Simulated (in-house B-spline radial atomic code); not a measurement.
## Binding energies in Th VI (Th5+)

NIST's tabulated ground configuration is [Xe] 4f14 5d10 6s2 6p5; each binding energy is the energy of the ion with one electron taken from that subshell, relaxed, less that of the parent. All numbers are computed (Dirac-Hartree-Fock, average of configuration; Fermi nucleus of rms radius 5.7848 fm) with an all-electron radial atomic-structure program (B-spline basis), not measured. Energies include first-order Breit, QED and recoil terms.

```
subshell  X-ray name  binding energy (eV)   -ε (eV)  relaxation (eV)
      1s           K               109702  110483.3            100.1
      2s          L1              20537.1   20689.0             58.9
      3s          M1               5250.7    5302.4             32.0
   3d3/2          M4               3552.3    3593.5             34.1
   3d5/2          M5               3393.6    3431.5             33.1
      4s          N1               1395.2    1413.2             13.3
   4d3/2          N4                777.8     790.9             12.1
   4d5/2          N5                740.2     752.2             11.6
   4f5/2          N6                403.7     415.7             12.3
   4f7/2          N7                394.5     405.9             12.0
      5s          O1                356.6     361.7              4.1
   5d3/2          O4                152.1     154.9              2.7
   5d5/2          O5                145.2     147.7              2.6
      6s          P1                99.25    100.04             0.60
      6p           -                 72.8     73.31             0.44
```

Relaxation = -ε minus the binding energy without Breit, QED and recoil terms.

Emission lines follow as differences of binding energies, with λ = 12398.42 eV·Å / E:

```tsv
line	holes	energy (eV)	wavelength (Å)
M5-N7	3d5/2 → 4f7/2	2999.1	4.134
M4-N6	3d3/2 → 4f5/2	3148.6	3.9378
```

Q: What does it cost to remove both a 3s and a 5d3/2 electron?

A: 5428.2 eV, which is 25.41 eV more than the two single binding energies together.

Q: What does it cost to remove both a 3d3/2 and a 5d5/2 electron?

A: 3722.5 eV, which is 25.01 eV more than the two single binding energies together.

Q: What does it cost to remove both a 4f7/2 and a 6s electron?

A: 511.14 eV, which is 17.42 eV more than the two single binding energies together.

Time and hardware: 37 timed runs behind this needed 1.5 to 2.2 s of wall time each (median 1.6 s), on one thread (processor not recorded).
